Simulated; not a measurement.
The mendelevium ion Md99+, 2 electrons, occupied as [He].

Calculated with a radial shooting solver on a logarithmic mesh with Libxc functionals: scalar-relativistic Kohn-Sham, PBE, spin-polarised, spherical densities, finite nucleus; Fermi nuclear charge, rms radius 5.89 fm (estimated from 0.836 A^(1/3) + 0.57 fm).

Energy parts (Ry):
part                       energy
total                 -24111.7049
kinetic                35155.8370
electron-nucleus      -59429.7486
Hartree                  329.5585
exchange-correlation    -167.3518

Orbitals (lengths in bohr, moments of r in powers of bohr; <r^-3> diverges for s and p1/2; r(90%) holds 90 % of the orbital's charge):
[
 {"orbital": "1s", "occ.": "2", "eigenvalue (Ry)": "-11913.30", "<r^-3>": "-", "<r>": "0.01175", "r(90%)": "0.0220", "<r^2>": "0.0001968"}
]

The highest occupied level is 1s at -162089 eV. For comparison, the ionisation energy in NIST's Atomic Spectra Database is 162066 eV (theoretical). In exact Kohn-Sham theory the highest level is minus the ionisation energy, but local and semilocal functionals leave it too shallow, through self-interaction and a potential that decays too fast; potentials with the right tail come closer. Summed over all electrons, <r^2> = 0.0003935 bohr^2, which gives a Langevin (diamagnetic) susceptibility term of -0.000312 x 10^-6 cm^3/mol. The electron density at the nucleus is 1.235e+07 e/bohr^3 (large components only).

Beside tabulated values, note that scalar-relativistic runs lack spin-orbit coupling.

Run time: the calculation behind this took 0.05 s on one thread (processor not recorded).
